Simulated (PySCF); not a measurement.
Al(H)(F)2(OH2) (AlF₂H₃O), SMILES O.[AlH]([F])[F] (of its parts, which are bonded in the computed structure), neutral, multiplicity 1. Atoms are numbered in the order given.

```xyz
7

Al    -0.4603    -0.3613     0.0000
H     -2.0092    -0.5971     0.0000
F      0.4106    -0.6060     1.4199
F      0.4106    -0.6060    -1.4199
O     -0.0517     1.5886     0.0000
H      0.5077     1.7464     0.7808
H      0.5077     1.7464    -0.7808
```

The structure is a stationary point at B3LYP-D3(BJ)/def2-SVP.

Method: KT2/pcSseg-1 in PySCF.

GIAO shieldings, no solvent; atoms alike by connectivity are averaged. δ = σ(ref) − σ: ¹H against TMS (σ = 31.47 ppm); ¹⁹F against CFCl3 (σ = 127.1 ppm); ¹⁷O against H2O (σ = 330.4 ppm), references at their B3LYP-D3(BJ)/def2-TZVP geometries, non-relativistic.

| nucleus | atoms | count | δ (ppm) |
|---|---|---|---|
| ¹H | H2 | 1 | 4.27 |
| ¹H | H6, H7 | 2 | 3.38 |
| ¹⁹F | F3, F4 | 2 | -206.0 |
| ¹⁷O | O5 | 1 | 47.6 |
